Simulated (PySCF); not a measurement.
Excitation energy of At²⁺ by level of theory

At²⁺ [Xe] 4f14 5d10 6s2 6p3 (4S) → At²⁺ [Xe] 4f14 5d10 6s2 6p2 7s1 (4P), as a difference of total energies. All numbers are calculated (PySCF 2.14, a scalar-relativistic core potential, in aug-cc-pVQZ-PP with ECP60MDF). Correlated levels: valence: 5s2 5p6 5d10 frozen. The calculations carry no spin-orbit coupling.

```tsv
method	excitation energy (cm⁻¹)
UHF	109270
LDA	105540
PBE0	106910
B3LYP	106140
MP2 (valence)	109330
SCS-MP2 (valence)	109450
```

Spin-orbit coupling is strong in these open shells (close to jj coupling). The scalar numbers leave it out and a first-order estimate fails, so it can dominate the gap to the real levels.

The promoted electron is Rydberg-like, and one or two diffuse shells describe it only roughly, which tends to raise the upper state.
